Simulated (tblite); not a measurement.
Parent: `[CH3:1][CH:2]([CH3:3])[NH:4][SiH2:5][NH:6][SiH3:7]` with C1–C2–N4–Si5 154°, C2–N4–Si5–N6 -176°, N4–Si5–N6–Si7 -167°, C3H14N2Si2.

The geometries are computed with GFN2-xTB (gas phase). One conformer each, not checked by frequencies here.

```tsv
coordinate of the parent	value
C1–C2	1.529 Å
C2–C3	1.530 Å
C2–N4	1.444 Å
N4–Si5	1.715 Å
Si5–N6	1.731 Å
N6–Si7	1.724 Å
C1–C2–C3	110.7°
C1–C2–N4	109.7°
C3–C2–N4	112.0°
C2–N4–Si5	123.4°
N4–Si5–N6	103.6°
Si5–N6–Si7	127.6°
```

Problem. How does the shared frame change in `[CH3:1][CH:2]([CH3:3])[NH:4][SiH2:5][NH:6][SiH2:7][NH2:8]` with C1–C2–N4–Si5 -155°, C2–N4–Si5–N6 179°, N4–Si5–N6–Si7 177°, Si5–N6–Si7–N8 -173°, N6–Si7–N8–H 61° and -77°, C3H15N3Si2? Atoms pair as C1 = C1, C2 = C2, C3 = C3, N4 = N4, Si5 = Si5, N6 = N6, Si7 = Si7 (parent first).

Solution. 
| parent | relative | value in the relative | change |
| --- | --- | --- | --- |
| C1–C2 | C1–C2 | 1.529 Å | 0.000 |
| C2–C3 | C2–C3 | 1.530 Å | 0.000 |
| C2–N4 | C2–N4 | 1.443 Å | -0.001 |
| N4–Si5 | N4–Si5 | 1.716 Å | +0.001 |
| Si5–N6 | Si5–N6 | 1.727 Å | -0.004 |
| N6–Si7 | N6–Si7 | 1.732 Å | +0.008 |
| C1–C2–C3 | C1–C2–C3 | 110.6° | -0.1 |
| C1–C2–N4 | C1–C2–N4 | 109.7° | 0.0 |
| C3–C2–N4 | C3–C2–N4 | 112.0° | 0.0 |
| C2–N4–Si5 | C2–N4–Si5 | 122.9° | -0.5 |
| N4–Si5–N6 | N4–Si5–N6 | 103.8° | +0.2 |
| Si5–N6–Si7 | Si5–N6–Si7 | 126.3° | -1.3 |

Of the parent's bonds, N6–Si7 changes most (+0.008 Å). Bonds of the relative outside the shared frame: Si7–N8 1.724 Å. Point group C1 → C1.

Problem. How does the shared frame change in `[CH3:1][CH:2]([CH3:3])[NH:4][SiH2:5][NH:6][SiH2:7][PH2:8]` with C1–C2–N4–Si5 148°, C2–N4–Si5–N6 -54°, N4–Si5–N6–Si7 158°, Si5–N6–Si7–P8 172°, N6–Si7–P8–H 83° and 176°, C3H15N2PSi2? Atoms pair as C1 = C1, C2 = C2, C3 = C3, N4 = N4, Si5 = Si5, N6 = N6, Si7 = Si7 (parent first).

Solution. 
```csv
parent,relative,value in the relative,change
C1–C2,C1–C2,1.528 Å,-0.001
C2–C3,C2–C3,1.529 Å,-0.001
C2–N4,C2–N4,1.449 Å,+0.005
N4–Si5,N4–Si5,1.714 Å,-0.001
Si5–N6,Si5–N6,1.736 Å,+0.005
N6–Si7,N6–Si7,1.719 Å,-0.005
C1–C2–C3,C1–C2–C3,110.8°,+0.1
C1–C2–N4,C1–C2–N4,109.7°,0.0
C3–C2–N4,C3–C2–N4,111.6°,-0.4
C2–N4–Si5,C2–N4–Si5,124.2°,+0.8
N4–Si5–N6,N4–Si5–N6,104.8°,+1.2
Si5–N6–Si7,Si5–N6–Si7,128.7°,+1.1
```

Of the parent's bonds, C2–N4, Si5–N6 and N6–Si7 change most and about equally (-0.005 to +0.005 Å). Bonds of the relative outside the shared frame: Si7–P8 2.242 Å. Point group C1 → C1.

Problem. How does the shared frame change in `[CH:1]#[C:2][SiH2:3][NH:4][SiH2:5][NH:6][CH:7]([CH3:8])[CH3:9]` with C2–Si3–N4–Si5 178°, Si3–N4–Si5–N6 -176°, N4–Si5–N6–C7 172°, Si5–N6–C7–C8 44°, C5H14N2Si2? Atoms pair as C1 = C9, C2 = C7, C3 = C8, N4 = N6, Si5 = Si5, N6 = N4, Si7 = Si3 (parent first).

Solution. 
| parent | relative | value in the relative | change |
| --- | --- | --- | --- |
| C1–C2 | C9–C7 | 1.531 Å | +0.002 |
| C2–C3 | C7–C8 | 1.522 Å | -0.008 |
| C2–N4 | C7–N6 | 1.447 Å | +0.003 |
| N4–Si5 | N6–Si5 | 1.717 Å | +0.002 |
| Si5–N6 | Si5–N4 | 1.730 Å | -0.001 |
| N6–Si7 | N4–Si3 | 1.726 Å | +0.002 |
| C1–C2–C3 | C9–C7–C8 | 110.3° | -0.4 |
| C1–C2–N4 | C9–C7–N6 | 111.8° | +2.1 |
| C3–C2–N4 | C8–C7–N6 | 110.7° | -1.3 |
| C2–N4–Si5 | C7–N6–Si5 | 125.1° | +1.7 |
| N4–Si5–N6 | N6–Si5–N4 | 103.3° | -0.3 |
| Si5–N6–Si7 | Si5–N4–Si3 | 126.0° | -1.6 |

Of the parent's bonds, C2–C3 changes most (-0.008 Å). Bonds of the relative outside the shared frame: C1≡C2 1.202, C2–Si3 1.853 Å. Point group C1 → C1.

Problem. How does the shared frame change in `[CH3:1][CH:2]([CH3:3])[NH:4][SiH2:5][NH:6][SiH2:7][SH:8]` with C1–C2–N4–Si5 152°, C2–N4–Si5–N6 -179°, N4–Si5–N6–Si7 -165°, Si5–N6–Si7–S8 179°, N6–Si7–S8–H -58°, C3H14N2SSi2? Atoms pair as C1 = C1, C2 = C2, C3 = C3, N4 = N4, Si5 = Si5, N6 = N6, Si7 = Si7 (parent first).

Solution. 
```json
{"parent": "C1–C2", "relative": "C1–C2", "value in the relative": "1.528 Å", "change": "-0.001"}
{"parent": "C2–C3", "relative": "C2–C3", "value in the relative": "1.529 Å", "change": "-0.001"}
{"parent": "C2–N4", "relative": "C2–N4", "value in the relative": "1.446 Å", "change": "+0.002"}
{"parent": "N4–Si5", "relative": "N4–Si5", "value in the relative": "1.710 Å", "change": "-0.005"}
{"parent": "Si5–N6", "relative": "Si5–N6", "value in the relative": "1.737 Å", "change": "+0.006"}
{"parent": "N6–Si7", "relative": "N6–Si7", "value in the relative": "1.713 Å", "change": "-0.011"}
{"parent": "C1–C2–C3", "relative": "C1–C2–C3", "value in the relative": "110.7°", "change": "0.0"}
{"parent": "C1–C2–N4", "relative": "C1–C2–N4", "value in the relative": "109.7°", "change": "0.0"}
{"parent": "C3–C2–N4", "relative": "C3–C2–N4", "value in the relative": "111.6°", "change": "-0.4"}
{"parent": "C2–N4–Si5", "relative": "C2–N4–Si5", "value in the relative": "122.9°", "change": "-0.5"}
{"parent": "N4–Si5–N6", "relative": "N4–Si5–N6", "value in the relative": "103.9°", "change": "+0.3"}
{"parent": "Si5–N6–Si7", "relative": "Si5–N6–Si7", "value in the relative": "125.2°", "change": "-2.4"}
```

Of the parent's bonds, N6–Si7 changes most (-0.011 Å). Bonds of the relative outside the shared frame: Si7–S8 2.152 Å. Point group C1 → C1.

Timing: 5 timed runs behind this (GFN2-xTB geometry optimisation; inputs of 21 to 23 atoms) took 3.3 to 4.7 s of wall time each (median 4.2 s), on one thread of Arm Neoverse N1. The hosts were shared, so the times are rough.
